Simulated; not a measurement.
Species: neutral vacancy in C34H36, charge 0, gas phase. Level: CAM-B3LYP-D3(BJ)/def2-SVP // PBE-D3(BJ)/def2-SVP.  1 Ha = 627.51 kcal/mol.

| state | geometry | total energy (Ha) | <S²> |
|---|---|---|---|
| restricted singlet | restricted singlet | -1315.61308 | 0.00 |
| broken-symmetry singlet | restricted singlet | -1315.64408 | 1.12 |
| triplet | triplet | -1315.65563 | 2.01 |

### Question
How much does spin polarisation lower the singlet? Give singlet minus triplet from the broken-symmetry energy, then after Yamaguchi's approximate spin projection, and say whether this settles which state lies lower.

### Answer
Restricted minus broken-symmetry singlet: 19.5 kcal/mol. Broken-symmetry singlet minus triplet: 7.25 kcal/mol. The projection scales this by <S²>T / (<S²>T − <S²>BS) = 2.01 / 0.89 = 2.26, which gives 16.4 kcal/mol. The triplet is the lowest of these three energies, but that does not settle the order of the states. The projection assumes that the triplet alone contaminates the singlet, and that both energies belong to one geometry. Here the geometries differ, so the factor also scales the relaxation energy between them, and the projected figure is not a true singlet–triplet gap. The broken-symmetry state wasn't relaxed, which puts the singlet too high. In bulk diamond the neutral vacancy has a singlet ground state.
